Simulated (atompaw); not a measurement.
**Logarithmic derivatives: F (Z = 9), PAW (atompaw)**

```
Element                 : fluorine
Generator               : atompaw 4.2.0.5
Type                    : PAW
Functional              : PBEsol
Relativity              : non-relativistic
Frozen core             : [He]
Valence charge          : 7
Reference configuration : 2s2 2p5
Partial waves           : 2s (bound): rc 0.60 bohr; 2s channel at -1.4 Ry: rc 0.60 bohr; 2p (bound): rc 1.35 bohr; 2p channel at -0.2 Ry: rc 1.35 bohr
Local potential         : bessel scheme, radius 0.90 bohr
Core correction         : smooth core density matched at 0.95 bohr
Augmentation charge     : sinc compensation charge, radius 1.10 bohr; PAW radius 1.35 bohr; waves and projectors: custom rrkj vanderbiltortho
```

The phase is arctan(r·u′/u) with u = r·R(r), unwrapped; energies in Ry, scanned from -4 to 5 Ry. A pole is an energy at which the radial function vanishes at the test radius. The pseudo phase is shifted by a multiple of π to meet the all-electron one at the reference energy, and phase errors are pseudo minus all-electron; the curves can meet again beyond the range given. Levels narrower than the energy grid can be missing from the lists of poles.

| channel | radius (bohr) | reference energy (Ry) | poles, all-electron | poles, pseudo | unbroken range about the reference energy with phases within 0.05 rad | phase error 1 Ry above the reference energy (rad) |
| --- | --- | --- | --- | --- | --- | --- |
| s | 1.35 | -2.18 | -0.04 | -0.04 | the whole range | +0.000 |
| p | 1.35 | -0.81 | 1.05 | 1.05 | the whole range | +0.000 |

Phases in the p channel:

```json
{"E (Ry)": "-4.00", "all-electron": "1.124", "pseudo": "1.124"}
{"E (Ry)": "-3.52", "all-electron": "1.072", "pseudo": "1.072"}
{"E (Ry)": "-3.04", "all-electron": "0.998", "pseudo": "0.998"}
{"E (Ry)": "-2.56", "all-electron": "0.884", "pseudo": "0.883"}
{"E (Ry)": "-2.08", "all-electron": "0.684", "pseudo": "0.684"}
{"E (Ry)": "-1.60", "all-electron": "0.297", "pseudo": "0.297"}
{"E (Ry)": "-1.12", "all-electron": "-0.361", "pseudo": "-0.361"}
{"E (Ry)": "-0.64", "all-electron": "-0.945", "pseudo": "-0.945"}
{"E (Ry)": "-0.16", "all-electron": "-1.258", "pseudo": "-1.258"}
{"E (Ry)": "0.32", "all-electron": "-1.426", "pseudo": "-1.426"}
{"E (Ry)": "0.80", "all-electron": "-1.530", "pseudo": "-1.530"}
{"E (Ry)": "1.28", "all-electron": "-1.603", "pseudo": "-1.603"}
{"E (Ry)": "1.76", "all-electron": "-1.659", "pseudo": "-1.659"}
{"E (Ry)": "2.24", "all-electron": "-1.706", "pseudo": "-1.706"}
{"E (Ry)": "2.72", "all-electron": "-1.748", "pseudo": "-1.748"}
{"E (Ry)": "3.20", "all-electron": "-1.788", "pseudo": "-1.789"}
{"E (Ry)": "3.68", "all-electron": "-1.829", "pseudo": "-1.830"}
{"E (Ry)": "4.16", "all-electron": "-1.873", "pseudo": "-1.874"}
{"E (Ry)": "4.64", "all-electron": "-1.921", "pseudo": "-1.923"}
```

Run time: the atompaw run behind this took 0.39 s (wall time) on one thread (processor not recorded).
